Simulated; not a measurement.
A set of 12 reactions (group exchange), with CCSD(T)/CBS values in kJ/mol:

```tsv
reaction	ΔE
`C[SiH2]NPS` + `OCO` → `OPS` + `C[SiH2]NCO`	-7.1
`NB(O)[SeH]` + `BCN=C` → `BC/N=C/[SeH]` + `NBO`	68.1
`CB([SiH3])[SiH3]` + `CC` → `CCB(C)[SiH3]` + SiH₄	-13.6
`C[Se][Ge]([CH3])([F])[Cl]` + CH₃OH → `C[Se]CO` + `[CH3][GeH]([F])[Cl]`	89.0
`O[SiH]1C=C1` + `OCO[SiH2]O` → `O[SiH2]O[SiH]1C=C1` + `OCO`	-13.7
`C#CSB[SiH2]C` + CH₃OH → `B[SiH2]C` + `C#CSCO`	106.3
`B[SiH2][SiH2]CF` + `[SiH3]Cl` → `B[SiH2][SiH2][SiH2]Cl` + `CF`	-36.5
`C=COC(=C)N` + `CCC` → `C=CCCC` + `C=C(N)O`	-39.9
`F[SiH2]C#[C][GeH3]` + `CC=[Se]` → `C[C]([GeH3])=[Se]` + `C#C[SiH2]F`	28.6
`NB[SiH2]O` + `CS[CH2][ZnH]` → `O[SiH2][BH][ZnH]` + `CSCN`	200.8
`[OH][GeH2][SeH]` + `C#C[SiH3]` → `[OH][GeH2][C]#C[SiH3]` + H₂Se	45.0
`[SiH3]C1BN1` + `N[SiH](N)Cl` → `N[Si](N)([SiH3])Cl` + `B1CN1`	1.6
```

Program: an electronic-structure code. Geometries: PBE0-D4/def2-TZVP. ΔE: electronic, gas phase. CCSD(T)/CBS adds triple-zeta CCSD(T) − MP2 to the extrapolated MP2 energy (def2 sets, frozen cores). This one scheme is used for every species. Functionals use def2-TZVPP. B3LYP here is the variant with VWN-RPA as its local correlation; programs differ in this. For Ge, Se outer-core shells are correlated without core-valence functions, which leaves a few kJ/mol of doubt a bond. Scalar relativity is left out up to krypton. One conformer a species, not always the lowest. Close contacts that the SMILES don't draw, and that count in the energies: F···B 1.84 Å in `B[SiH2][SiH2]CF`; Cl···B 2.10 Å in `B[SiH2][SiH2][SiH2]Cl`.

Q: Give the mean, mean absolute and largest difference (level minus CCSD(T)/CBS, kJ/mol) for: PBE-D4, r2SCAN-D4, B3LYP-D4, ωB97X-V, ωB97M-V, B2PLYP, PBE0, HF/def2-TZVPP, MP2/def2-TZVPP, SCS-MP2/def2-TZVPP, HF/def2-QZVPP, MP2/def2-QZVPP, HF/CBS(def2), CCSD/CBS(def2). (Estimate.)

A: Computed: 
```csv
level,mean,mean absolute,largest
PBE-D4,-0.6,8.3,-19.0
r2SCAN-D4,1.3,4.4,10.8
B3LYP-D4,-0.7,4.5,-15.3
ωB97X-V,-0.5,3.8,-9.4
ωB97M-V,1.1,2.9,8.3
B2PLYP,0.2,4.5,-11.9
PBE0,-0.5,5.7,-11.3
HF/def2-TZVPP,-3.4,14.3,-80.5
MP2/def2-TZVPP,2.7,5.4,25.2
SCS-MP2/def2-TZVPP,0.8,3.7,8.0
HF/def2-QZVPP,-3.6,14.5,-80.0
MP2/def2-QZVPP,2.6,5.2,25.6
HF/CBS(def2),-3.6,14.5,-79.9
CCSD/CBS(def2),-1.0,2.7,-15.2
```

The largest T1 diagnostic in the set is 0.016, for `CC=[Se]` (customary mark 0.02).

CCSD(T)/CBS is a level of theory with its own doubt, and the functionals carry their triple-zeta basis error, so these figures describe this set and don't rank the functionals.

Wall times of runs on species here (3 to 16 atoms): PBE-D4/def2-TZVPP single point (46 runs), 0.6 to 17 s each on 2 to 4 threads, plus one NVIDIA H100 GPU for 2 of the runs; wB97X-V/def2-TZVPP single point (46 runs), 1.3 to 38 s each on 2 to 4 threads, plus one NVIDIA H100 GPU for 2 of the runs; CCSD(T)/def2-QZVPP single point (10 runs), 3.1 s to 8.6 min each on 2 threads, plus one NVIDIA H100 GPU for 3 of the runs; PBE0-D4/def2-TZVP vibrational analysis (33 runs), 4.5 s to 9 min each on 2 to 4 threads, plus one NVIDIA H100 GPU for 2 of the runs. They ran on various AMD EPYC, Arm Neoverse and Intel Xeon processors (where recorded). Some hosts and some GPUs were shared, so the times are rough. The program was a development build.
